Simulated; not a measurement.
Consider the ligand exchange at a B–C bond: `OBCCCl` + `[NH2][GaH2]` → `OB[NH][GaH2]` + `CCCl`.

Calculated with an electronic-structure code (gas phase, PBE0-D4/def2-TZVP geometries, no zero-point term in ΔE). CCSD(T)/CBS adds triple-zeta CCSD(T) − MP2 to the extrapolated MP2 energy (def2 sets, frozen cores). DFT in def2-TZVPP. For Ga outer-core shells are correlated without core-valence functions, which leaves a few kJ/mol of doubt a bond. Scalar relativity is left out up to krypton. One conformer a species, not always the lowest. Close contacts that the SMILES don't draw, and that count in the energies: Ga···O 2.21 Å in `OB[NH][GaH2]`.

`OBCCCl`:

Z-matrix (Å, degrees):
```
C
B 1 1.570
C 1 1.511 2 113.5
H 1 1.102 2 107.0 3 -118.6
H 1 1.094 2 111.3 3 125.7
O 2 1.352 1 118.8 3 -147.5
H 2 1.205 1 121.3 3 34.9
Cl 3 1.794 1 110.7 2 61.0
H 3 1.090 1 111.8 2 -56.8
H 3 1.089 1 113.0 2 179.7
H 6 0.960 2 113.4 1 -178.1
```

`[NH2][GaH2]`:

Z-matrix (Å, degrees):
```
N
Ga 1 1.813
H 1 1.006 2 124.1
H 1 1.006 2 124.0 3 -180.0
H 2 1.561 1 116.7 3 -180.0
H 2 1.561 1 116.7 3 0.0
```

`OB[NH][GaH2]`:

```xyz
9

O     1.020   -0.169    0.666
B     0.016   -1.115    0.322
N    -0.930   -0.463   -0.434
Ga   -0.180    1.300   -0.474
H     1.772   -0.431    1.195
H     0.094   -2.251    0.688
H    -1.757   -0.879   -0.818
H    -0.716    2.328    0.581
H     0.682    1.682   -1.725
```

`CCCl`:

Z-matrix (Å, degrees):
```
C
C 1 1.507
H 1 1.091 2 111.0
H 1 1.094 2 109.6 3 119.7
H 1 1.091 2 111.0 3 -120.6
Cl 2 1.788 1 111.4 3 60.3
H 2 1.089 1 111.9 3 179.1
H 2 1.089 1 111.9 3 -58.5
```

Problem. Is it downhill or uphill in electronic energy at CCSD(T)/CBS, and by how much? (Best estimate.)

Solution. The program gave: Downhill: ΔE = -1.00 eV.

Problem. What do these levels give: ωB97M-V, B2PLYP, PBE, r2SCAN, MP2/def2-QZVPP, CCSD/CBS(def2)? (An estimate is asked.)

Solution. Computed: ωB97M-V -1.01, B2PLYP -1.00, PBE -0.92, r2SCAN -1.02, MP2/def2-QZVPP -1.02, CCSD/CBS(def2) -1.00 eV.

Largest T1 diagnostic among the species: 0.014.

From PBE to PBE0 (25 % exact exchange), in def2-TZVPP and without D4, ΔE moves by −0.07 eV.

Wall-clock times of runs on species here (6 to 11 atoms): PBE0-D4/def2-TZVPP single point (4 runs), 0.45 to 4 s each; B97M-V/def2-TZVPP single point (3 runs), 1 to 12 s each; MP2/def2-QZVPP single point (3 runs), 12 to 26 s each; PBE0-D4/def2-TZVP relaxation (4 runs), 2.3 to 38 s each; PBE0-D4/def2-TZVP vibrational analysis (3 runs), 11 s to 2.4 min each; CCSD(T)/def2-TZVPP single point (4 runs), 2.7 s to 2.2 min each. They ran on 2 to 4 threads of various AMD EPYC and Arm Neoverse processors. The hosts were shared, so the times are rough. The program was a development build.
